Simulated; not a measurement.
Species: Ni11+. Configuration: [Ne] 3s2 3p5.

Method: Dirac Kohn-Sham, PBE, spin-unpolarised, spherical densities, finite nucleus; open shells fill j = l - 1/2 first; Fermi nuclear charge, rms radius 3.7757 fm; computed with a radial shooting solver on a logarithmic mesh with Libxc functionals.

Energy parts (hartree):
total: -1471.52634
kinetic: 1496.81734
electron-nucleus: -3334.72024
Hartree: 419.95373
exchange-correlation: -53.57718

Orbitals (lengths in bohr, moments of r in powers of bohr; <r^-3> diverges for s and p1/2; r(max) is where P^2 peaks; r(90%) holds 90 % of the orbital's charge):
| orbital | occ. | eigenvalue (hartree) | <r^-3> | <1/r> | r(90%) | r(max) |
|---|---|---|---|---|---|---|
| 1s1/2 | 2 | -313.2044 | - | 28.09 | 0.0966 | 0.03540 |
| 2s1/2 | 2 | -47.64013 | - | 6.121 | 0.377 | 0.2044 |
| 2p1/2 | 2 | -43.05579 | - | 6.065 | 0.347 | 0.1630 |
| 2p3/2 | 4 | -42.41056 | 609.7 | 5.940 | 0.351 | 0.1656 |
| 3s1/2 | 2 | -13.93980 | - | 2.180 | 0.965 | 0.6034 |
| 3p1/2 | 2 | -12.48515 | - | 2.102 | 0.981 | 0.5928 |
| 3p3/2 | 3 | -12.37021 | 109.3 | 2.075 | 0.989 | 0.5985 |
| 3d3/2 | 0 | -10.08262 | 14.53 | 1.919 | 0.977 | 0.5166 |
| 3d5/2 | 0 | -10.06314 | 14.28 | 1.913 | 0.979 | 0.5180 |
| 4s1/2 | 0 | -6.25189 | - | 1.034 | 1.93 | 1.337 |
| 4p1/2 | 0 | -5.72615 | - | 0.9940 | 2.01 | 1.376 |
| 4p3/2 | 0 | -5.69167 | 32.83 | 0.9855 | 2.02 | 1.385 |
| 4f5/2 | 0 | -4.27406 | 0.9020 | 0.8197 | 2.05 | 1.231 |
| 4f7/2 | 0 | -4.27283 | 0.8996 | 0.8192 | 2.05 | 1.231 |

The highest occupied level is 3p3/2 at -336.61 eV. For comparison, the ionisation energy in NIST's Atomic Spectra Database is 351.6 eV (semi-empirical). In exact Kohn-Sham theory the highest level is minus the ionisation energy, but local and semilocal functionals leave it too shallow, through self-interaction and a potential that decays too fast; potentials with the right tail come closer. The density falls to 0.001 e/bohr^3 at r = 1.71 bohr. The electron density at the nucleus is 1.968e+04 e/bohr^3. Summed over all electrons, <r^2> = 3.997 bohr^2, which gives a Langevin (diamagnetic) susceptibility term of -3.17 x 10^-6 cm^3/mol.

Beside tabulated values, note that spin-unpolarised runs miss the spin-polarisation part of the exchange energy of open shells.

The run behind this took 0.1 s of wall time on one thread (processor not recorded).
